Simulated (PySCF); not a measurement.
GaO, doublet, at a GFN2-xTB geometry (such geometries of metal compounds can be far from the true shape).

Input for PySCF:
```python
from pyscf import gto, scf, dft

mol = gto.M(
    atom='''
Ga   -0.00000000   -0.00000000   -0.33770072
O     0.00000000    0.00000000    1.30859028
''',
    basis='3-21g',
    spin=1,
    verbose=4,
)

mf = dft.UKS(mol)
mf.xc = 'blyp'
mf.kernel()
mf.analyze()
```

What <S^2> does BLYP/3-21G give?

0.753

This value belongs to the state on which the SCF converged, which isn't shown to be the lowest.
